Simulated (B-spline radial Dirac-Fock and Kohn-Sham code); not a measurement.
**Magnetic form factor of the 4d shell of Pa⁴⁸⁺**

System: Pa⁴⁸⁺, configuration [Kr] 4d7.

Level of theory: Dirac-Fock orbitals of the configuration average with a finite nucleus; a B-spline atomic structure program. ⟨j_K⟩ is the integral of the 4d radial density with the spherical Bessel function j_K(4πsr), s = sin θ/λ.

```
s (Å⁻¹)    ⟨j0⟩    ⟨j2⟩    ⟨j4⟩
      0  1.0000  0.0000  0.0000
   0.05  0.9979  0.0009  0.0000
    0.1  0.9915  0.0034  0.0000
   0.15  0.9809  0.0076  0.0000
    0.2  0.9663  0.0134  0.0001
   0.25  0.9478  0.0207  0.0002
    0.3  0.9256  0.0293  0.0003
   0.35  0.8999  0.0393  0.0006
    0.4  0.8710  0.0503  0.0010
   0.45  0.8393  0.0622  0.0015
    0.5  0.8051  0.0748  0.0023
    0.6  0.7303  0.1016  0.0045
    0.7  0.6497  0.1290  0.0079
    0.8  0.5662  0.1556  0.0126
    0.9  0.4827  0.1798  0.0187
      1  0.4017  0.2007  0.0263
    1.1  0.3254  0.2171  0.0351
    1.2  0.2556  0.2286  0.0451
    1.4  0.1402  0.2359  0.0671
    1.6  0.0600  0.2234  0.0892
```

Radial moments of the shell: ⟨r²⟩ = 0.1161, ⟨r⁴⟩ = 0.01970, ⟨r⁶⟩ = 0.004394 in powers of bohr.

Values without a named source are computed, but for edge energies of neutral atoms, which are taken from tables.
